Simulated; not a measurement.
Values are calculated unless marked as measured or tabulated.
The curium ion Cm3+, configuration [Rn] 5f6.5 6f0.5 (fractional occupations, a model configuration).

Level of theory: Dirac Kohn-Sham, exchange-only LDA, spin-unpolarised, spherical densities, finite nucleus; open shells fill j = l - 1/2 first; Fermi nuclear charge, rms radius 5.8153 fm (a radial shooting solver on a logarithmic mesh with Libxc functionals).

Energy parts (Ry):
part                    energy
total              -62624.2823
kinetic             78444.2325
electron-nucleus  -163094.7448
Hartree             23009.1904
exchange             -982.9604

Orbitals (lengths in bohr, moments of r in powers of bohr; <r^-3> diverges for s and p1/2; r(90%) holds 90 % of the orbital's charge):
| orbital | occ. | eigenvalue (Ry) | <r^4> | <r^-3> | r(90%) | <r> |
|---|---|---|---|---|---|---|
| 1s1/2 | 2 | -9429.450 | 1.564e-07 | - | 0.0238 | 0.01282 |
| 2s1/2 | 2 | -1792.085 | 0.00002073 | - | 0.0840 | 0.05293 |
| 2p1/2 | 2 | -1733.419 | 0.00001165 | - | 0.0725 | 0.04256 |
| 2p3/2 | 4 | -1385.478 | 0.00002370 | 41270 | 0.0868 | 0.05334 |
| 3s1/2 | 2 | -460.1759 | 0.0007361 | - | 0.204 | 0.1381 |
| 3p1/2 | 2 | -432.8367 | 0.0006172 | - | 0.196 | 0.1293 |
| 3p3/2 | 4 | -351.7881 | 0.001034 | 10420 | 0.223 | 0.1486 |
| 3d3/2 | 4 | -308.0937 | 0.0006465 | 1865 | 0.199 | 0.1278 |
| 3d5/2 | 6 | -292.0424 | 0.0007474 | 1398 | 0.206 | 0.1334 |
| 4s1/2 | 2 | -121.7033 | 0.01463 | - | 0.428 | 0.2989 |
| 4p1/2 | 2 | -109.1168 | 0.01468 | - | 0.430 | 0.2963 |
| 4p3/2 | 4 | -87.51438 | 0.02335 | 2816 | 0.482 | 0.3340 |
| 4d3/2 | 4 | -67.39159 | 0.02385 | 477.4 | 0.487 | 0.3289 |
| 4d5/2 | 6 | -63.47598 | 0.02703 | 347.7 | 0.502 | 0.3399 |
| 4f5/2 | 6 | -36.95349 | 0.02672 | 88.19 | 0.502 | 0.3251 |
| 4f7/2 | 8 | -35.89614 | 0.02836 | 82.05 | 0.509 | 0.3304 |
| 5s1/2 | 2 | -29.27608 | 0.2486 | - | 0.866 | 0.6138 |
| 5p1/2 | 2 | -24.19722 | 0.2916 | - | 0.903 | 0.6347 |
| 5p3/2 | 4 | -18.78181 | 0.4692 | 702.6 | 1.02 | 0.7148 |
| 5d3/2 | 4 | -11.29939 | 0.7517 | 100.6 | 1.15 | 0.7892 |
| 5d5/2 | 6 | -10.49031 | 0.8646 | 72.02 | 1.19 | 0.8169 |
| 5f5/2 | 6 | -2.49100 | 5.339 | 9.411 | 1.85 | 1.171 |
| 5f7/2 | 0.5 | -2.38377 | 5.975 | 8.530 | 1.91 | 1.201 |
| 6s1/2 | 2 | -6.03355 | 5.673 | - | 1.90 | 1.337 |
| 6p1/2 | 2 | -4.50293 | 8.728 | - | 2.12 | 1.477 |
| 6p3/2 | 4 | -3.58007 | 15.38 | 114.9 | 2.44 | 1.702 |
| 6d3/2 | 0 | -1.84869 | 56.71 | 9.901 | 3.40 | 2.306 |
| 6d5/2 | 0 | -1.77031 | 65.87 | 6.966 | 3.53 | 2.397 |
| 6f5/2 | 0.5 | -0.73511 | 1036 | 0.4043 | 7.06 | 4.857 |
| 6f7/2 | 0 | -0.73043 | 1071 | 0.3918 | 7.12 | 4.903 |
| 7s1/2 | 0 | -1.78220 | 151.2 | - | 4.32 | 3.057 |
| 7p1/2 | 0 | -1.40987 | 269.3 | - | 5.00 | 3.524 |
| 7p3/2 | 0 | -1.24915 | 418.7 | 21.08 | 5.57 | 3.952 |
| 7f5/2 | 0 | -0.43398 | 10430 | 0.2255 | 12.4 | 8.701 |
| 7f7/2 | 0 | -0.43136 | 10710 | 0.2169 | 12.5 | 8.763 |

The highest occupied level is 6f5/2 at -10.002 eV. The configuration is held as typed, so some empty levels lie below it. The density falls to 0.001 e/bohr^3 at r = 3.73 bohr. Summed over all electrons, <r^2> = 61.64 bohr^2, which gives a Langevin (diamagnetic) susceptibility term of -48.8 x 10^-6 cm^3/mol.

The calculation behind this took 0.22 s of wall time on one thread (processor not recorded).
